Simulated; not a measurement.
Results of a calculation; reference values are marked as such.
Hs3+, 105 electrons, occupied as [Rn] 5f14 6d4 7s1 (the NIST ground configuration).

Level of theory: Dirac Kohn-Sham, PBEsol, spin-unpolarised, spherical densities, finite nucleus; open shells fill j = l - 1/2 first; Fermi nuclear charge, rms radius 5.97 fm (estimated from 0.836 A^(1/3) + 0.57 fm) (a radial shooting solver on a logarithmic mesh with Libxc functionals).

Energy parts (Ry):
| part | energy |
|---|---|
| total | -85699.1945 |
| kinetic | 117639.0713 |
| electron-nucleus | -232783.7444 |
| Hartree | 30729.4035 |
| exchange-correlation | -1283.9248 |

Orbitals (lengths in bohr, moments of r in powers of bohr; r(max) is where P^2 peaks; r(90%) holds 90 % of the orbital's charge):
orbital,occ.,eigenvalue (Ry),r(max),<1/r>,r(90%)
1s1/2,2,-12748.41,0.005813,169.8,0.0199
2s1/2,2,-2546.206,0.03716,44.89,0.0695
2p1/2,2,-2476.692,0.02482,45.28,0.0590
2p3/2,4,-1827.896,0.03612,27.52,0.0759
3s1/2,2,-676.2689,0.1064,15.88,0.169
3p1/2,2,-642.6248,0.09711,15.89,0.161
3p3/2,4,-487.1003,0.1191,11.16,0.193
3d3/2,4,-434.2189,0.09031,11.06,0.171
3d5/2,6,-406.4211,0.09580,10.30,0.179
4s1/2,2,-190.2285,0.2356,6.782,0.351
4p1/2,2,-173.9864,0.2300,6.698,0.349
4p3/2,4,-130.3409,0.2706,5.084,0.407
4d3/2,4,-104.9266,0.2567,4.917,0.405
4d5/2,6,-97.60718,0.2674,4.646,0.421
4f5/2,6,-64.16560,0.2198,4.427,0.405
4f7/2,8,-62.04625,0.2244,4.326,0.412
5s1/2,2,-48.80653,0.4720,3.120,0.687
5p1/2,2,-41.71352,0.4777,3.015,0.707
5p3/2,4,-29.59341,0.5557,2.388,0.826
5d3/2,4,-19.24042,0.5785,2.178,0.899
5d5/2,6,-17.49147,0.6014,2.066,0.938
6s1/2,2,-9.89154,0.9559,1.348,1.45
6p1/2,2,-7.50038,1.013,1.233,1.58
5f5/2,6,-5.55550,0.6645,1.650,1.21
6p3/2,4,-5.23025,1.214,0.9677,1.93
5f7/2,8,-5.22468,0.6783,1.606,1.24
6d3/2,4,-2.57065,1.495,0.7243,2.61
7s1/2,1,-2.42899,2.179,0.5374,3.38
6d5/2,0,-2.38901,1.578,0.6817,2.75

The highest occupied level is 7s1/2 at -33.048 eV. The density falls to 0.001 e/bohr^3 at r = 3.75 bohr. For comparison, the ionisation energy in NIST's Atomic Spectra Database is 37.7 eV (semi-empirical). In exact Kohn-Sham theory the highest level is minus the ionisation energy, but local and semilocal functionals leave it too shallow, through self-interaction and a potential that decays too fast; potentials with the right tail come closer.

Beside tabulated values, note that spin-unpolarised runs miss the spin-polarisation part of the exchange energy of open shells.

Time and hardware: the run behind this needed 0.2 s of wall time on one thread (processor not recorded).
